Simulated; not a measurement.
Results of a calculation; reference values are marked as such.
All-electron atom: the beryllium ion Be3+ in 2p1 (not the ground configuration). Level of theory: non-relativistic Kohn-Sham, PBEsol, spin-polarised, spherical densities, point nucleus; open shells are filled with parallel spins first (a radial shooting solver on a logarithmic mesh with Libxc functionals).

Normalised radial functions P(r) = r R(r), r in bohr:

| r | 2p up |
|---|---|
| 0.02204 | 0.0030 |
| 0.02649 | 0.0042 |
| 0.03184 | 0.0061 |
| 0.03858 | 0.0088 |
| 0.04637 | 0.0125 |
| 0.05574 | 0.0177 |
| 0.067 | 0.0250 |
| 0.08118 | 0.0357 |
| 0.09758 | 0.0499 |
| 0.1173 | 0.0693 |
| 0.1421 | 0.0969 |
| 0.1708 | 0.1323 |
| 0.2053 | 0.1788 |
| 0.2468 | 0.2383 |
| 0.2991 | 0.3161 |
| 0.3595 | 0.4057 |
| 0.4321 | 0.5079 |
| 0.5194 | 0.6175 |
| 0.6293 | 0.7298 |
| 0.7564 | 0.8202 |
| 0.9093 | 0.8755 |
| 1.093 | 0.8780 |
| 1.324 | 0.8122 |
| 1.592 | 0.6868 |
| 1.913 | 0.5214 |
| 2.318 | 0.3422 |
| 2.787 | 0.1965 |
| 3.35 | 0.0942 |
| 4.026 | 0.0362 |

2p up: eigenvalue -47.006 eV, 0 radial nodes, <r> = 1.26 bohr, 90 % of the charge inside 2.01 bohr.

The run behind this needed 0.03 s of wall time on one thread (processor not recorded).
